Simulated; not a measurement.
A set of 12 reactions (hydrogenolysis), with CCSD(T)/CBS values in kJ/mol:

```csv
reaction,ΔE
`[CH3][GaH][CH2]S` + H₂ → `S[CH2][GaH2]` + CH₄,-31.7
`C[Se][SnH3]` + H₂ → `[SeH][SnH3]` + CH₄,-76.0
`[F][In]([Cl])[Cl]` + H₂ → `[F][InH][Cl]` + HCl,75.3
`ClCC(Cl)Cl` + H₂ → `CCl` + `ClCCl`,-45.9
`N=C(O)[SiH2][SiH3]` + H₂ → `N=C(O)[SiH3]` + SiH₄,-16.0
`FC(Cl)CBr` + H₂ → `CBr` + `FCCl`,-43.9
`CC#CBO` + H₂ → `C#CC` + `BO`,32.4
`BC[SiH2]BO` + H₂ → `OB[SiH3]` + `BC`,-3.9
`FCCCOCF` + H₂ → `CCCOCF` + H–F,-99.8
`F[C@@H]1CO[Si@H]1F` + H₂ → `FC1CO[SiH2]1` + H–F,135.1
`C#CBF` + H₂ → `BC#C` + H–F,116.8
`N[SiH2]S[SiH](N)O` + H₂ → `N[SiH](O)S[SiH3]` + NH₃,49.2
```

Computed with an electronic-structure code on PBE0-D4/def2-TZVP structures; ΔE is electronic, products minus reactants. CCSD(T)/CBS is the MP2 limit (def2-TZVPP, def2-QZVPP) plus CCSD(T) − MP2 in def2-TZVPP, frozen cores. This one scheme is used for every species. DFT in def2-TZVPP. B3LYP here is the variant with VWN-RPA as its local correlation; programs differ in this. def2 core potentials past Kr. For Br, Ga, In, Se, Sn outer-core shells are correlated without core-valence functions, which leaves a few kJ/mol of doubt a bond. Scalar relativity is left out up to krypton. Each species was taken in one conformer, which may not be the lowest. Close contacts that the SMILES don't draw, and that count in the energies: S···Ga 2.67 Å in `[CH3][GaH][CH2]S`; Ga···S 2.62 Å in `S[CH2][GaH2]`.

(1) Give the mean, mean absolute and largest difference (level minus CCSD(T)/CBS, kJ/mol) for: PBE-D4, r2SCAN-D4, PBE0-D4, B3LYP-D4, ωB97M-V, B2PLYP, PBE, PBE0, MP2/def2-TZVPP, SCS-MP2/def2-TZVPP, MP2/def2-QZVPP, SCS-MP2/def2-QZVPP, HF/CBS(def2), MP2/CBS(def2). (Estimate.)

The largest T1 diagnostic in the set is 0.015, for `[F][InH][Cl]` (customary mark 0.02).

CCSD(T)/CBS is a level of theory with its own doubt, and the functionals carry their triple-zeta basis error, so these figures describe this set and don't rank the functionals.

Results:

(1) Computed: 
```json
{"level": "PBE-D4", "mean": "3.5", "mean absolute": "5.7", "largest": "14.6"}
{"level": "r2SCAN-D4", "mean": "4.2", "mean absolute": "5.9", "largest": "13.5"}
{"level": "PBE0-D4", "mean": "-0.8", "mean absolute": "4.3", "largest": "8.5"}
{"level": "B3LYP-D4", "mean": "-0.2", "mean absolute": "5.0", "largest": "12.6"}
{"level": "ωB97M-V", "mean": "-0.3", "mean absolute": "4.0", "largest": "10.9"}
{"level": "B2PLYP", "mean": "-3.9", "mean absolute": "6.6", "largest": "-11.2"}
{"level": "PBE", "mean": "-1.6", "mean absolute": "6.3", "largest": "9.7"}
{"level": "PBE0", "mean": "-5.3", "mean absolute": "6.6", "largest": "-12.8"}
{"level": "MP2/def2-TZVPP", "mean": "3.5", "mean absolute": "4.4", "largest": "7.4"}
{"level": "SCS-MP2/def2-TZVPP", "mean": "-1.4", "mean absolute": "3.0", "largest": "-10.4"}
{"level": "MP2/def2-QZVPP", "mean": "4.2", "mean absolute": "5.2", "largest": "7.9"}
{"level": "SCS-MP2/def2-QZVPP", "mean": "-0.7", "mean absolute": "2.3", "largest": "-8.5"}
{"level": "HF/CBS(def2)", "mean": "-19.9", "mean absolute": "20.8", "largest": "-42.2"}
{"level": "MP2/CBS(def2)", "mean": "4.9", "mean absolute": "5.9", "largest": "8.8"}
```

Wall times of runs on species here (2 to 15 atoms): PBE-D4/def2-TZVPP single point (34 runs), 0.1 to 39 s each on 2 to 4 threads, plus one NVIDIA H100 GPU for 3 of the runs; B3LYP-D4/def2-TZVPP single point (34 runs), 0.1 to 57 s each on 2 to 4 threads, plus one NVIDIA H100 GPU for 3 of the runs; B97M-V/def2-TZVPP single point (27 runs), 0.15 to 11 s each on 2 to 4 threads; CCSD(T)/def2-QZVPP single point (11 runs), 0.15 to 37 s each on 2 to 4 threads, plus one NVIDIA H100 GPU for one of the runs; PBE0-D4/def2-TZVP relaxation (33 runs), 0.15 s to 3 min each on 2 to 4 threads, plus one NVIDIA H100 GPU for 3 of the runs; PBE0-D4/def2-TZVP vibrational analysis (26 runs), 0.15 s to 2.8 min each on 2 to 4 threads. They ran on various AMD EPYC, Arm Neoverse and Intel Xeon processors (where recorded). Some hosts and some GPUs were shared, so the times are rough. The program was a development build.
